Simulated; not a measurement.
All-electron atom: the xenon ion Xe4+ in [Kr] 4d10 5s2 5p1 6s1 (not the ground configuration). All-electron calculation, Dirac Kohn-Sham, PBE, spin-unpolarised, spherical densities, point nucleus; open shells are shared between the two j in proportion to 2j + 1. Program: a radial shooting solver on a logarithmic mesh with Libxc functionals.

Spin-orbit splittings of the eigenvalues, e(l+1/2) - e(l-1/2), with zeta = 2 splitting/(2l+1) and mean radii in bohr:

| shell | occ. | splitting (eV) | zeta (eV) | <r> j=l-1/2 | <r> j=l+1/2 |
|---|---|---|---|---|---|
| 2p | 6 | 324.7 | 216.4 | 0.09620 | 0.1020 |
| 3p | 6 | 61.68 | 41.12 | 0.2961 | 0.3078 |
| 3d | 10 | 13.04 | 5.215 | 0.2787 | 0.2823 |
| 4p | 6 | 12.35 | 8.231 | 0.7443 | 0.7717 |
| 4d | 10 | 2.018 | 0.8071 | 0.8615 | 0.8717 |
| 5p | 1 | 1.990 | 1.327 | 1.863 | 1.924 |
| 5d | 0 | 0.2581 | 0.1032 | 2.468 | 2.488 |
| 6p | 0 | 0.5829 | 0.3886 | 3.780 | 3.864 |

Time and hardware: the run behind this took 0.29 s (wall time) on one thread (processor not recorded).
